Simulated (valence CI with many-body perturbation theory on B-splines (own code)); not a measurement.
## Hs¹⁰³⁺: electric-dipole lines

Method: relativistic CI+MBPT: three valence electrons over a frozen Dirac-Fock core [He], a basis of 11 s, 11 p, 9 d, 7 f, 5 g, 2 h, 1 i functions for each j, with the one-electron correlation potential Σ1 (screened to all orders), the two-electron term Σ2, the three-electron term Σ3, Breit, model QED; selected single and double excitations, second order for the rest (own B-spline code, finite nucleus).

The last digits are not significant, and no measured levels were compared; by estimate large intervals hold to a few tenths of a per cent, small ones and those within an open d or f shell to about a per cent.

Lines 51 to 100 of 275 in falling wavelength, among levels below 39594 eV, chosen from the strongest by gf and those to the six lowest levels. Wavelengths and rates use the calculated energies. Electric multipoles are in the length gauge, E1 and E2 with the static RPA response of the core. Weak lines are less certain than strong ones. Lines between different terms over intervals too small for the method are left out, as are lines whose strength nearly cancels. The highest levels of a list are the least certain.

Levels are named by their leading jj configuration (3d3/2^4 stands for four electrons in 3d with j = 3/2), which in mixed levels can hold well under half, so a name can repeat and another be missing. Letters in brackets count levels of one name in rising energy.

| λ vac (Å) | Upper | Lower | A (s⁻¹) | S (a.u.) with core polarisation | S without |
| --- | --- | --- | --- | --- | --- |
| 4.322 | (2s 2p1/2 3d3/2) J=5/2 | (2s 2p1/2 3p1/2) J=3/2 | 6.54e+13 | 1.56e-02 | 1.56e-02 |
| 4.292 | (2s 2p1/2 3d3/2) J=3/2 [b] | (2s 2p1/2 3p1/2) J=3/2 | 2.85e+13 | 4.44e-03 | 4.44e-03 |
| 4.288 | (2p1/2^2 3p3/2) J=3/2 | (2p1/2^2 3s) J=1/2 | 9.26e+13 | 1.44e-02 | 1.44e-02 |
| 4.253 | (2s 2p1/2 3p3/2) J=3/2 [a] | (2s 2p1/2 3s) J=1/2 [a] | 8.71e+13 | 1.32e-02 | 1.32e-02 |
| 4.250 | (2s^2 3p3/2) J=3/2 | (2s^2 3s) J=1/2 | 9.66e+13 | 1.46e-02 | 1.46e-02 |
| 4.249 | (2s 2p1/2 3p3/2) J=5/2 | (2s 2p1/2 3s) J=3/2 | 9.65e+13 | 2.19e-02 | 2.19e-02 |
| 4.232 | (2s 2p1/2 3p3/2) J=3/2 [b] | (2s 2p1/2 3s) J=3/2 | 4.37e+13 | 6.53e-03 | 6.53e-03 |
| 1.937 | (2p1/2^2 4p1/2) J=1/2 | (2p1/2^2 3d3/2) J=3/2 | 1.83e+14 | 1.32e-03 | 1.32e-03 |
| 1.936 | (2s 2p1/2 4p1/2) J=1/2 [a] | (2s 2p1/2 3d3/2) J=3/2 [a] | 1.78e+14 | 1.27e-03 | 1.27e-03 |
| 1.935 | (2s 2p1/2 4p1/2) J=3/2 | (2s 2p1/2 3d3/2) J=5/2 | 1.37e+14 | 1.97e-03 | 1.97e-03 |
| 1.935 | (2s^2 4p1/2) J=1/2 | (2s^2 3d3/2) J=3/2 | 1.83e+14 | 1.31e-03 | 1.31e-03 |
| 1.932 | (2s 2p1/2 4s) J=3/2 | (2s 2p1/2 3p3/2) J=3/2 [b] | 1.05e+14 | 1.50e-03 | 1.50e-03 |
| 1.932 | (2p1/2^2 4s) J=1/2 | (2p1/2^2 3p3/2) J=3/2 | 2.49e+14 | 1.77e-03 | 1.77e-03 |
| 1.929 | (2s 2p1/2 4s) J=1/2 [a] | (2s 2p1/2 3p3/2) J=3/2 [a] | 4.77e+14 | 3.38e-03 | 3.38e-03 |
| 1.928 | (2s 2p1/2 4s) J=3/2 | (2s 2p1/2 3p3/2) J=5/2 | 3.63e+14 | 5.13e-03 | 5.13e-03 |
| 1.928 | (2p1/2 2p3/2 3s) J=1/2 | (2p1/2^2 3p3/2) J=3/2 | 2.29e+14 | 1.62e-03 | 1.62e-03 |
| 1.928 | (2s 2p1/2 4s) J=1/2 [b] | (2s 2p1/2 3p3/2) J=1/2 | 2.07e+14 | 1.47e-03 | 1.47e-03 |
| 1.927 | (2s^2 4s) J=1/2 | (2s^2 3p3/2) J=3/2 | 4.90e+14 | 3.46e-03 | 3.46e-03 |
| 1.927 | (2s 2p1/2 4s) J=1/2 [b] | (2s 2p1/2 3p3/2) J=3/2 [b] | 2.73e+14 | 1.93e-03 | 1.93e-03 |
| 1.713 | (2p1/2^2 4f5/2) J=5/2 | (2p1/2^2 3d5/2) J=5/2 | 1.04e+14 | 1.55e-03 | 1.55e-03 |
| 1.712 | (2s 2p1/2 4f5/2) J=5/2 [b] | (2s 2p1/2 3d5/2) J=5/2 [b] | 7.18e+13 | 1.07e-03 | 1.07e-03 |
| 1.710 | (2s 2p1/2 4f5/2) J=5/2 [a] | (2s 2p1/2 3d5/2) J=5/2 [a] | 9.77e+13 | 1.45e-03 | 1.45e-03 |
| 1.709 | (2s 2p1/2 4f5/2) J=7/2 | (2s 2p1/2 3d5/2) J=7/2 | 9.58e+13 | 1.89e-03 | 1.89e-03 |
| 1.709 | (2s^2 4f5/2) J=5/2 | (2s^2 3d5/2) J=5/2 | 1.03e+14 | 1.52e-03 | 1.52e-03 |
| 1.695 | (2s 2p1/2 4f7/2) J=7/2 [a] | (2s 2p1/2 3d5/2) J=5/2 [b] | 8.28e+13 | 1.59e-03 | 1.59e-03 |
| 1.687 | (2s 2p1/2 4f7/2) J=5/2 | (2s 2p1/2 3d5/2) J=3/2 | 1.40e+15 | 1.98e-02 | 1.98e-02 |
| 1.685 | (2s 2p1/2 4f7/2) J=7/2 [b] | (2s 2p1/2 3d5/2) J=5/2 [b] | 1.39e+15 | 2.63e-02 | 2.63e-02 |
| 1.685 | (2s 2p1/2 4f7/2) J=5/2 | (2s 2p1/2 3d5/2) J=5/2 [b] | 1.65e+14 | 2.33e-03 | 2.33e-03 |
| 1.683 | (2s 2p1/2 4f7/2) J=7/2 [a] | (2s 2p1/2 3d5/2) J=5/2 [a] | 1.51e+15 | 2.85e-02 | 2.85e-02 |
| 1.682 | (2s^2 4f7/2) J=7/2 | (2s^2 3d5/2) J=5/2 | 1.59e+15 | 2.98e-02 | 2.98e-02 |
| 1.682 | (2s 2p1/2 4f7/2) J=9/2 | (2s 2p1/2 3d5/2) J=7/2 | 1.59e+15 | 3.74e-02 | 3.74e-02 |
| 1.681 | (2s 2p1/2 4f7/2) J=7/2 [b] | (2s 2p1/2 3d5/2) J=7/2 | 1.32e+14 | 2.48e-03 | 2.48e-03 |
| 1.674 | (2s 2p1/2 4f7/2) J=7/2 [b] | (2s 2p1/2 3d5/2) J=5/2 [a] | 7.48e+13 | 1.38e-03 | 1.38e-03 |
| 1.622 | (2p1/2^2 4d3/2) J=3/2 | (2p1/2^2 3p3/2) J=3/2 | 1.48e+14 | 1.24e-03 | 1.24e-03 |
| 1.620 | (2s 2p1/2 4d3/2) J=3/2 [a] | (2s 2p1/2 3p3/2) J=3/2 [a] | 1.42e+14 | 1.19e-03 | 1.19e-03 |
| 1.619 | (2s 2p1/2 4d3/2) J=5/2 | (2s 2p1/2 3p3/2) J=5/2 | 1.29e+14 | 1.63e-03 | 1.63e-03 |
| 1.617 | (2s^2 4d3/2) J=3/2 | (2s^2 3p3/2) J=3/2 | 1.49e+14 | 1.24e-03 | 1.24e-03 |
| 1.591 | (2s 2p1/2 4f5/2) J=5/2 [a] | (2s 2p1/2 3d3/2) J=3/2 [b] | 1.28e+14 | 1.53e-03 | 1.53e-03 |
| 1.584 | (2s 2p1/2 4f5/2) J=3/2 | (2s 2p1/2 3d3/2) J=1/2 | 1.21e+15 | 9.48e-03 | 9.48e-03 |
| 1.582 | (2s 2p1/2 4f5/2) J=5/2 [b] | (2s 2p1/2 3d3/2) J=3/2 [b] | 1.23e+15 | 1.44e-02 | 1.44e-02 |
| 1.582 | (2s 2p1/2 4f5/2) J=3/2 | (2s 2p1/2 3d3/2) J=3/2 [b] | 3.68e+14 | 2.88e-03 | 2.88e-03 |
| 1.582 | (2p1/2^2 4f5/2) J=5/2 | (2p1/2^2 3d3/2) J=3/2 | 1.62e+15 | 1.90e-02 | 1.90e-02 |
| 1.580 | (2s 2p1/2 4f5/2) J=5/2 [a] | (2s 2p1/2 3d3/2) J=3/2 [a] | 1.48e+15 | 1.73e-02 | 1.73e-02 |
| 1.579 | (2s^2 4f5/2) J=5/2 | (2s^2 3d3/2) J=3/2 | 1.59e+15 | 1.85e-02 | 1.85e-02 |
| 1.579 | (2s 2p1/2 4f5/2) J=7/2 | (2s 2p1/2 3d3/2) J=5/2 | 1.60e+15 | 2.48e-02 | 2.48e-02 |
| 1.578 | (2s 2p1/2 4f5/2) J=5/2 [b] | (2s 2p1/2 3d3/2) J=5/2 | 2.66e+14 | 3.10e-03 | 3.10e-03 |
| 1.572 | (2s 2p1/2 4f5/2) J=5/2 [b] | (2s 2p1/2 3d3/2) J=3/2 [a] | 1.14e+14 | 1.32e-03 | 1.32e-03 |
| 1.569 | (2p1/2^2 4d5/2) J=5/2 | (2p1/2^2 3p3/2) J=3/2 | 7.84e+14 | 8.98e-03 | 8.98e-03 |
| 1.569 | (2s 2p1/2 4d5/2) J=3/2 | (2s 2p1/2 3p3/2) J=1/2 | 5.98e+14 | 4.56e-03 | 4.56e-03 |
| 1.568 | (2s 2p1/2 4d5/2) J=5/2 [b] | (2s 2p1/2 3p3/2) J=3/2 [b] | 6.73e+14 | 7.69e-03 | 7.69e-03 |

Cost: the run behind this took 2.7 min of wall time on one thread of Intel Xeon Platinum 8259CL (Skylake/Cascade Lake). The host was shared with other jobs.
